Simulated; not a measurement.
Values are calculated unless marked as measured or tabulated.
Species: neutral americium. Configuration: [Rn] 5f7 7s2. Code: a radial shooting solver on a logarithmic mesh with Libxc functionals. Model: Dirac Kohn-Sham, LDA (Slater exchange, Perdew-Wang correlation), spin-unpolarised, spherical densities, point nucleus; open shells fill j = l - 1/2 first.

Normalised radial functions P(r) = r R(r) (large component), r in bohr:

r           6s1/2    5f5/2
0.001382   0.0897   0.0000
0.001918   0.1060   0.0000
0.002642   0.1213   0.0000
0.003638   0.1330   0.0000
0.005011   0.1364   0.0000
0.0069     0.1248   0.0000
0.009502   0.0902   0.0001
0.01319    0.0246   0.0005
0.01817   -0.0657   0.0014
0.02502   -0.1587   0.0040
0.03445   -0.2034   0.0112
0.04744   -0.1360   0.0292
0.06534    0.0586   0.0703
0.0907     0.2617   0.1534
0.1249     0.2182   0.2813
0.172     -0.1351   0.4187
0.2369    -0.3957   0.4593
0.3262    -0.0778   0.2747
0.4492     0.4937  -0.1505
0.6186     0.3984  -0.6328
0.8588    -0.4484  -0.9068
1.183     -1.0110  -0.8617
1.629     -0.8347  -0.6328
2.243     -0.3752  -0.3844
3.089     -0.0933  -0.2010
4.254     -0.0116  -0.0918
5.905     -0.0005  -0.0343
8.132     0.0000  -0.0100
11.2      0.0000  -0.0019

6s1/2: eigenvalue -50.541 eV, 5 radial nodes at r = 0.0145, 0.0602, 0.155, 0.340, 0.733 bohr, <r> = 1.39 bohr, 90 % of the charge inside 1.98 bohr. 5f5/2: eigenvalue -2.916 eV, 1 radial node at r = 0.407 bohr, <r> = 1.35 bohr, 90 % of the charge inside 2.24 bohr.

The run behind this took 0.22 s of wall time on one thread (processor not recorded).
